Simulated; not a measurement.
The numbers below are computed, except where a source is named.
Ionisation of Bk, [Rn] 5f9 7s2, to Bk+, [Rn] 5f9 7s1, under several functionals. Scalar-relativistic Kohn-Sham, spin-polarised, spherical densities, finite nucleus; open shells are filled with parallel spins first (spin-orbit coupling, left out, can overturn this in heavy ions); a radial shooting solver on a logarithmic mesh with Libxc functionals.

functional,E(Bk) (hartree),Exc (hartree),IE (eV),-e(HOMO) (eV),<r> HOMO (bohr),IE error (eV)
MS2 meta-GGA,-32047.7355,-517.9207,6.070,1.952,1.291,-0.128
B86b exchange with PBE correlation,-32050.1515,-521.8598,6.149,1.997,1.296,-0.049
exchange-only B88,-32044.2485,-515.8767,5.419,0.835,1.318,-0.778
HCTH/407,-32064.3150,-536.6426,6.524,2.309,1.279,+0.326
exchange-only r2SCAN,-32045.8599,-513.9576,5.053,0.063,1.323,-1.145

NIST Atomic Spectra Database: 6.198 eV (measured). Closest: B86b exchange with PBE correlation. The Delta-SCF values span 1.47 eV, the total energies 20.07 hartree. The highest occupied level is 5f. Open shells are spherical and high-spin; term and fine-structure splittings are not resolved. Spin-orbit splitting is averaged out at the scalar-relativistic level.

Time and hardware: 10 timed runs behind this needed 0.31 to 0.62 s of wall time each (median 0.35 s), on one thread (processor not recorded).
